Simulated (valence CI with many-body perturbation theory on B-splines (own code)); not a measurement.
## Fl LXXXII: key properties

Computed by relativistic CI+MBPT: five valence electrons over a frozen Dirac-Fock core [Ar] 3d10, a basis of 11 s, 11 p, 10 d, 8 f, 5 g, 2 h functions for each j, with the one-electron correlation potential Σ1, the two-electron term Σ2, the three-electron term Σ3, Breit, model QED; selected CI, second order for the rest, scaled by the run's own slope (own B-spline code, finite nucleus).

The last digits are not significant, and no measured levels were compared; by estimate large intervals hold to a few tenths of a per cent, small ones and those within an open d or f shell to about a per cent. Among the levels kept, up to 2300 cm⁻¹ of a level comes from second order outside the variational space, and about a tenth of that is noise between levels of different J, which matters for small intervals. The start configuration was taken from a lighter ion of the sequence.

Levels are named by their leading jj configuration (3d3/2^4 stands for four electrons in 3d with j = 3/2), which in mixed levels can hold well under half, so a name can repeat and another be missing.

Rates and lifetimes use the calculated energies. Strong lines usually hold to 10 to 20 %, long lifetimes can be off by a factor of two.

What is the ground level?

(4s^2 4p1/2^2 4p3/2) J=3/2, composition 50 % 4s²4p³ ²P° + 28 % 4s²4p³ ²D° + 23 % 4s²4p³ ⁴S°, g = 1.323.

Name the longest-lived excited levels whose lifetime is computed, and their main decay.

(4s^2 4p1/2 4p3/2 4d5/2) J=9/2 at 1545.9 eV lives 325 ps, mostly by E2 to (4s^2 4p1/2^2 4d5/2) J=5/2; (4s^2 4p1/2 4p3/2^2) J=1/2 at 1067.7 eV lives 141 ps, mostly by M1 to (4s^2 4p1/2^2 4p3/2) J=3/2; (4s^2 4p1/2 4p3/2^2) J=3/2 at 1046.1 eV lives 102 ps, mostly by M1 to (4s^2 4p1/2^2 4p3/2) J=3/2.

How well does LS coupling describe the low levels?

Among the lowest 20 levels the leading LS term, summed over configurations, holds 55 % on average. For single configurations the figures are 55 % in LS and 98 % in jj coupling. Terms mix most in the J = 5/2 level at 507.0 eV, where the leading one holds 37 %.

What is the ionisation energy?

6914.6 eV.

Among levels below 2533.4 eV, which E1 lines absorb most strongly from the ground level?

to (4s^2 4p1/2 4p3/2 4d3/2) J=5/2 at 0.8934 nm, f = 1.00; to (4s^2 4p1/2 4p3/2 4d3/2) J=3/2 at 0.8905 nm, f = 0.989; to (4s 4p1/2^2 4p3/2^2) J=3/2 at 0.9583 nm, f = 0.439.

Time and hardware: the run behind this needed 4.3 min on one thread of Arm Neoverse V1. The host was shared, so the time is rough.
